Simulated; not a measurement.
Two isomers of C3H10AlN: A = `C[CH]([AlH2])CN`, B = `C[CH](C)[AlH][NH2]`.

Isolated molecules relaxed with PBE0-D4/def2-TZVP; ΔE leaves out vibrations. CBS: MP2 limit from def2 TZ/QZ plus the TZ coupled-cluster correction, frozen cores. DFT in def2-TZVPP. B3LYP here is the variant with VWN-RPA as its local correlation; programs differ in this. One conformer a species, not always the lowest.

Question: Which is lower in electronic energy at CCSD(T)/CBS, and by how much? (Best estimate.)

Answer: The calculation gave: B, by 42.1 kcal/mol.

Question: Give E(B) − E(A) in kcal/mol with ωB97M-V, B2PLYP, CCSD(T)/def2-TZVPP, B3LYP-D4, r2SCAN-D4, B3LYP, PBE0-D4. (Best estimate.)

Answer: The calculation gave: ωB97M-V -41.6, B2PLYP -42.8, CCSD(T)/def2-TZVPP -41.7, B3LYP-D4 -42.1, r2SCAN-D4 -42.9, B3LYP -42.4, PBE0-D4 -40.7. None reverses the order clearly.

Largest T1 diagnostic: 0.010.

Wall-clock times of runs on species here: CCSD(T)/def2-TZVPP single point (2 runs), 15 s to 14 min each. They ran on 2 to 4 threads of AMD EPYC 7R13 or Arm Neoverse V1, plus one NVIDIA H100 GPU for one of the runs. Shared hosts and GPUs; development build.
